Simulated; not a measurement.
`[F][Al]([F])[SeH]` + `C=C` → `C=[CH][Al]([F])[F]` + H₂Se  (formal exchange of groups at the Al–Se bond)

Isolated molecules relaxed with PBE0-D4/def2-TZVP; ΔE leaves out vibrations. CCSD(T)/CBS adds triple-zeta CCSD(T) − MP2 to the extrapolated MP2 energy (def2 sets, frozen cores). This one scheme is used for every species. For Se outer-core shells are correlated without core-valence functions, which leaves a few kJ/mol of doubt a bond. Scalar relativity is left out up to krypton. One conformer a species, not always the lowest.

`[F][Al]([F])[SeH]`:

```xyz
5

F    -1.915   -0.043    1.091
Al   -0.386    0.069    0.518
F     0.813    0.538    1.529
Se    0.032   -0.432   -1.673
H     1.456   -0.132   -1.465
```

`C=C`:

Cartesian coordinates in Å:
```
C -0.304 -0.059 0.585
C 0.304 0.059 -0.585
H -0.656 -1.018 0.949
H -0.476 0.798 1.227
H 0.656 1.018 -0.949
H 0.476 -0.798 -1.227
```

`C=[CH][Al]([F])[F]`:

Z-matrix (Å, degrees):
```
C
C 1 1.335
H 1 1.087 2 122.1
H 1 1.088 2 122.3 3 180.0
Al 2 1.916 1 120.5 3 0.0
H 2 1.089 1 117.7 3 -180.0
F 5 1.643 2 119.7 1 -0.0
F 5 1.642 2 122.8 1 180.0
```

H₂Se:

Z-matrix (Å, degrees):
```
Se
H 1 1.467
H 1 1.467 2 91.2
```

```json
{"species": "`[F][Al]([F])[SeH]`", "CCSD(T)/CBS(def2) energy (Eh)": "-2843.11067"}
{"species": "`C=C`", "CCSD(T)/CBS(def2) energy (Eh)": "-78.48111"}
{"species": "`C=[CH][Al]([F])[F]`", "CCSD(T)/CBS(def2) energy (Eh)": "-519.65388"}
{"species": "H₂Se", "CCSD(T)/CBS(def2) energy (Eh)": "-2401.89790"}
```

(1) Work out ΔE.

(2) What do rigid-rotor, harmonic-oscillator terms from PBE0-D4/def2-TZVP frequencies (298.15 K, 1 bar) make of the CCSD(T)/CBS value? (Best estimate.)

Largest T1 diagnostic among the species: 0.013.

Results:

(1) ΔE = (-519.65388) + (-2401.89790) − (-2843.11067) − (-78.48111) = 0.04000 Eh = +1.09 eV.

(2) Computed: ΔZPE = -0.10 eV, ΔH = +1.00 eV, ΔS = 5 J/(mol·K), ΔG = +0.98 eV.

At CCSD(T), def2-SVP lies −0.08 eV from the extrapolated value and def2-TZVPP −0.04 eV. From BLYP to BHLYP (50 % exact exchange), in def2-TZVPP and without D4, ΔE moves by +0.06 eV. Leaving LDA and LC-ωPBE aside and taking each functional with its dispersion term where it has one, the values, not all of them listed here, spread over 0.10 eV, from BLYP-D4 to r2SCAN0-D4.

Wall-clock times of runs on species here (3 to 8 atoms): LC-wPBE/def2-TZVPP single point (2 runs), 0.65 to 0.72 s each; BLYP-D4/def2-TZVPP single point (4 runs), 0.5 to 3 s each; CCSD(T)/def2-SVP single point (4 runs), 0.35 to 5.5 s each; r2SCAN0-D4/def2-TZVPP single point (4 runs), 1 to 8.5 s each; CCSD(T)/def2-TZVPP single point (4 runs), 1.4 to 97 s each; PBE0-D4/def2-TZVP vibrational analysis (4 runs), 4.5 s to 2.1 min each. They ran on 2 threads of AMD EPYC 7R13 (where recorded). Some hosts were shared, and the program was a development build.
